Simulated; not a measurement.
`CC[SiH2][SnH3]` + `COC1=NC1` → `CO[SiH2][SnH3]` + `CCC1=NC1`  (formal exchange of groups at the Si–C bond)

Calculated with an electronic-structure code (gas phase, PBE0-D4/def2-TZVP geometries, no zero-point term in ΔE). CBS: MP2 limit from def2 TZ/QZ plus the TZ coupled-cluster correction, frozen cores. DFT in def2-TZVPP. B3LYP here is the variant with VWN-RPA as its local correlation; programs differ in this. def2 core potentials past Kr. For Sn outer-core shells are correlated without core-valence functions, which leaves a few kJ/mol of doubt a bond. Each species was taken in one conformer, which may not be the lowest.

```json
{"level": "PBE-D4", "ΔE (eV)": "-0.84"}
{"level": "B3LYP-D4", "ΔE (eV)": "-1.00"}
{"level": "B2PLYP", "ΔE (eV)": "-1.03"}
{"level": "PBE", "ΔE (eV)": "-0.85"}
{"level": "r2SCAN", "ΔE (eV)": "-0.93"}
{"level": "HF/def2-TZVPP", "ΔE (eV)": "-1.17"}
{"level": "HF/CBS(def2)", "ΔE (eV)": "-1.19"}
{"level": "CCSD/CBS(def2)", "ΔE (eV)": "-1.09"}
```

Question: What does CCSD(T)/CBS give? (Estimate.)

Answer: The calculation gave: -1.05 eV. The listed levels differ from it by 0.21, 0.05, 0.02, 0.20, 0.12, -0.12, -0.14, -0.04 eV.

Largest T1 diagnostic among the species: 0.013.

From PBE to PBE0 (25 % exact exchange), in def2-TZVPP and without D4, ΔE moves by −0.06 eV. In def2-TZVPP, CCSD(T) changes the Hartree–Fock value by +0.16 eV (the triples alone add +0.04 eV) and MP2 changes it by +0.13 eV.

CCSD(T)/CBS has its own doubt, a few kJ/mol and more with outer-core shells, so smaller differences from it don't rank the levels.

Wall times of runs on species here (10 to 14 atoms): PBE-D4/def2-TZVPP single point (4 runs), 2.1 to 3.3 s each on 2 to 4 threads, plus one NVIDIA H100 GPU for one of the runs; PBE0-D4/def2-TZVP vibrational analysis (2 runs), 2.1 to 3 min each on 2 to 4 threads. They ran on various AMD EPYC, Arm Neoverse and Intel Xeon processors. The hosts and some GPUs were shared with other jobs. The program was a development build.
